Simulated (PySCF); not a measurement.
**Quadrupole couplings in `InChI=1S/CH3O.Al.AsH3.2H/c1-2;;;;/h1H3;;1H3;;/q-1;+1;;;`**

Atoms are numbered as in `[CH3:1][O:2][AlH2-:3][AsH3+:4]` (H(Xn): hydrogen on atom n).

Calculated values (PySCF 2.14.0): field gradients with picture change, PBE0/pcJ-1 (dyall-v2z on As, pcJ-1 with s functions decontracted on Al), spin–orbit X2C-1e with SNSO screening, gas phase, Gaussian nuclear model, structure from PBE0-D3(BJ)/def2-SVP.

Quadrupole moments (barn): 75As 0.314, 27Al 0.1466, 17O -0.02558.

Q: Give Vzz, the asymmetry η and eQq/h.

A: 
```json
{"nucleus": "75As", "atoms": "As4", "Vzz (au)": "-2.188", "η": "0.05", "eQq/h (MHz)": "-161.4"}
{"nucleus": "27Al", "atoms": "Al3", "Vzz (au)": "0.948", "η": "0.37", "eQq/h (MHz)": "32.7"}
{"nucleus": "17O", "atoms": "O2", "Vzz (au)": "1.706", "η": "0.04", "eQq/h (MHz)": "-10.25"}
```

Q: Where would the pure NQR of 75As at As4 lie?

A: I = 3/2: ν = ½|eQq/h|(1 + η²/3)^½ = 81 MHz, an estimate for the free molecule; solids mostly lie some per cent lower.

Q: What do the heavy atoms' gradients become without picture change, and without relativity?

A: 
| atoms | with picture change | without | non-relativistic |
| --- | --- | --- | --- |
| As4 | -2.188 | -2.254 | -2.151 |

Vzz in au. Without picture change the untransformed operator acts on decoupled orbitals, whose amplitude near the nucleus is too large.

Of two timed runs behind this (inputs of 12 atoms), the shorter needed 58 s of wall time and the longer 3.1 min, on one thread of Arm Neoverse V1. The hosts were shared with other jobs.
